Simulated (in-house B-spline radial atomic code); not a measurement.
## Ac II (Ac+): [Xe] 4f14 5d10 6s1 6p6 7s2 9g1 (an excited or competing configuration)

Level of theory: Dirac-Hartree-Fock, average of configuration, Fermi nucleus of rms radius 5.66974 fm; calculated with an all-electron radial atomic-structure program (B-spline basis).

Effective charges: Z_r = [3n² - l(l+1)]/(2<r>) from the radius, Z_e = n√(-2ε) from the energy, and Slater's rules. Values are occupation-weighted means over j. An effective charge above Z reflects the relativistic contraction of the inner shells.

| shell | electrons | ε (eV) | <r> (bohr) | Z_r | Z_e | Slater |
| --- | --- | --- | --- | --- | --- | --- |
| 1s | 2 | -107540 | 0.01433 | 104.66 | 88.90 | 88.70 |
| 2s | 2 | -20030 | 0.05943 | 100.96 | 76.74 | 84.85 |
| 2p | 6 | -17096 | 0.05492 | 91.05 | 70.89 | 84.85 |
| 3s | 2 | -5090.2 | 0.1544 | 87.41 | 58.03 | 77.75 |
| 3p | 6 | -4243.5 | 0.1573 | 79.49 | 52.98 | 77.75 |
| 3d | 10 | -3350.5 | 0.1443 | 72.75 | 47.08 | 67.85 |
| 4s | 2 | -1323.8 | 0.3373 | 71.15 | 39.46 | 61.25 |
| 4p | 6 | -1038.7 | 0.3595 | 63.99 | 34.95 | 61.25 |
| 4d | 10 | -701.96 | 0.3762 | 55.81 | 28.73 | 49.85 |
| 4f | 14 | -353.35 | 0.3784 | 47.57 | 20.38 | 38.45 |
| 5s | 2 | -313.04 | 0.7199 | 52.09 | 23.98 | 31.35 |
| 5p | 6 | -223.18 | 0.8017 | 45.53 | 20.25 | 31.35 |
| 5d | 10 | -112.25 | 0.9577 | 36.02 | 14.36 | 17.85 |
| 6s | 1 | -69.117 | 1.612 | 33.51 | 13.52 | 11.60 |
| 6p | 6 | -42.236 | 1.904 | 27.84 | 10.57 | 11.60 |
| 7s | 2 | -17.037 | 3.658 | 20.09 | 7.83 | 4.70 |
| 9g | 1 | -0.67456 | 55.45 | 2.01 | 2.00 | - |

The least bound orbital is 9g7/2 at -0.6745 eV, and it is also the most diffuse (<r> = 55.45 bohr). The part-filled 6s shell lies below the filled 7s shell in orbital energy.

Spin-orbit splittings of the orbital energies (j = l + 1/2 above j = l - 1/2 when positive): 2p 3254 eV, 3p 751.2 eV, 3d 153.7 eV, 4p 194.9 eV, 4d 36.43 eV, 4f 9.065 eV, 5p 43.7 eV, 5d 6.532 eV, 6p 7.909 eV, 9g -2.196e-05 eV.

For the 1s electron the small component carries 11.8 % of the norm, the zero-frequency Breit interaction raises the level by 455.1 eV, self-energy by 306.4 eV, and vacuum polarisation lowers it by 72.86 eV.

Run time: the calculation behind this took 11 s on one thread (processor not recorded).
